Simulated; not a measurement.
Reaction (substitution at a C–Si bond): `[SiH3]C[SiH](Cl)Cl` + NH₃ → `NC[SiH](Cl)Cl` + SiH₄

Gas-phase electronic energies from the program, PBE0-D4/def2-TZVP geometries. CCSD(T)/CBS is the MP2 limit (def2-TZVPP, def2-QZVPP) plus CCSD(T) − MP2 in def2-TZVPP, frozen cores. This one scheme is used for every species. Functionals use def2-TZVPP. B3LYP here is the variant with VWN-RPA as its local correlation; programs differ in this. One conformer a species, not always the lowest.

`[SiH3]C[SiH](Cl)Cl`:

Cartesian coordinates in Å:
```
Si 0.754 -1.418 -0.342
C 0.461 0.438 -0.429
Si -0.900 1.058 0.652
Cl -2.642 0.073 0.212
Cl -1.195 3.065 0.361
H 2.059 -1.749 -0.972
H 0.784 -1.860 1.077
H -0.327 -2.144 -1.053
H 1.377 0.959 -0.128
H 0.251 0.722 -1.465
H -0.622 0.856 2.088
```

NH₃:

Cartesian coordinates in Å:
```
N -0.063 0.254 0.105
H 0.931 0.149 -0.059
H -0.340 -0.490 0.733
H -0.528 0.086 -0.779
```

`NC[SiH](Cl)Cl`:

Cartesian coordinates in Å:
```
N 0.061 -1.084 -1.193
C -0.632 -0.610 -0.001
Si 0.130 0.899 0.808
Cl 2.065 0.450 1.322
Cl 0.165 2.422 -0.568
H 0.091 -0.357 -1.899
H 1.022 -1.321 -0.975
H -1.673 -0.383 -0.253
H -0.675 -1.418 0.738
H -0.556 1.401 2.020
```

SiH₄:

Cartesian coordinates in Å:
```
Si 0.000 0.000 0.000
H -0.574 -1.206 -0.648
H 1.215 0.427 -0.739
H 0.361 -0.317 1.405
H -1.002 1.096 -0.018
```

CCSD(T)/CBS gives +1.05 eV.

Question: Another level gave +1.01 eV. Which?
A. ωB97X-V/def2-TZVPP
B. MP2/def2-TZVPP
C. B3LYP/def2-TZVPP
D. CCSD(T)/def2-TZVPP

Answer: D. CCSD(T)/def2-TZVPP 1.01, ωB97X-V 0.96, MP2/def2-TZVPP 1.08, B3LYP 0.91 eV.

Largest T1 diagnostic among the species: 0.011.

From PBE to PBE0 (25 % exact exchange), in def2-TZVPP and without D4, ΔE moves by +0.05 eV. In def2-TZVPP, CCSD(T) changes the Hartree–Fock value by +0.09 eV (the triples alone add +0.01 eV) and MP2 changes it by +0.17 eV.

CCSD(T)/CBS has its own doubt, a few kJ/mol and more with outer-core shells, so smaller differences from it don't rank the levels.

Wall times of runs on species here (4 to 11 atoms): PBE0-D4/def2-TZVPP single point (4 runs), 0.45 to 6 s each on 2 to 4 threads; wB97X-V/def2-TZVPP single point (4 runs), 1.9 to 13 s each on 2 to 4 threads; PBE0-D4/def2-TZVP vibrational analysis (3 runs), 7.5 s to 4 min each on 2 to 4 threads; PBE0-D4/def2-TZVP relaxation (4 runs), 2 to 46 s each on 2 to 4 threads; MP2/def2-QZVPP single point (2 runs), 25 to 33 s each on 4 threads; CCSD(T)/def2-TZVPP single point (4 runs), 1 s to 4.6 min each on 2 to 4 threads. They ran on AMD EPYC 7R13 or Arm Neoverse V1 (where recorded). Some hosts were shared, so the times are rough. The program was a development build.
